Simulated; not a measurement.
Reactions of C$_{2}$H$_{8}$OSi$_{2}$ (`[SiH3]C[SiH]1CO1`).

Isolated molecules relaxed with PBE0-D4/def2-TZVP; ΔE leaves out vibrations. CBS: MP2 limit from def2 TZ/QZ plus the TZ coupled-cluster correction, frozen cores. This one scheme is used for every species, atoms too. No spin–orbit coupling; open shells (•) take unrestricted orbitals. Spin–orbit coupling would lower the free atoms: a little for C, O, Si. def2 core potentials past Kr. For As, I, Sc outer-core shells are correlated without core-valence functions, so the limit isn't a true one: a few kJ/mol of doubt a bond, and 10 to 20 or more in all where bonds break to atoms. Scalar relativity is left out up to krypton. One conformer a species, not always the lowest.

Question: Order these by ΔE at CCSD(T)/CBS, lowest first. (Best estimate.)
A. `[SiH3]C[SiH]1CO1` + `[OH][Sc]([F])[Cl]` → `[F][Sc]([Cl])[O][SiH3]` + `C[SiH]1CO1`
B. `[SiH3]C[SiH]1CO1` → 2 C• + 8 H• + O• + 2 Si•
C. `[SiH3]C[SiH]1CO1` → `C[SiH]1CO1` + `[SiH2]`
D. `[SiH3]C[SiH]1CO1` + arsine → `[AsH2][SiH]1CO1` + `C[SiH3]`
E. `[SiH3]C[SiH]1CO1` + HCl → `Cl[SiH]1CO1` + `C[SiH3]`
F. `[SiH3]C[SiH]1CO1` + `FCSS` → `SS[SiH]1CO1` + `FCC[SiH3]`
G. `[SiH3]C[SiH]1CO1` + `BC#C` → `B[SiH]1CO1` + `C#CC[SiH3]`
H. `[SiH3]C[SiH]1CO1` + HI → `I[SiH]1CO1` + `C[SiH3]`

Answer: A (-107.1 kJ/mol), E (-88.3 kJ/mol), H (-78.7 kJ/mol), F (-47.4 kJ/mol), D (-20.4 kJ/mol), G (+107.0 kJ/mol), C (+239.4 kJ/mol), B (+4625.2 kJ/mol).

Largest T1 diagnostic: 0.018, for `B[SiH]1CO1`.

Wall-clock times of runs on species here (2 to 13 atoms): PBE0-D4/def2-TZVP relaxation (18 runs), 0.65 to 52 s each on 2 to 4 threads, plus one NVIDIA H100 GPU for one of the runs; PBE0-D4/def2-TZVP vibrational analysis (15 runs), 0.9 s to 3.3 min each on 2 to 4 threads, plus one NVIDIA H100 GPU for one of the runs. They ran on various AMD EPYC, Arm Neoverse and Intel Xeon processors (where recorded). Some hosts and some GPUs were shared, so the times are rough. The program was a development build.
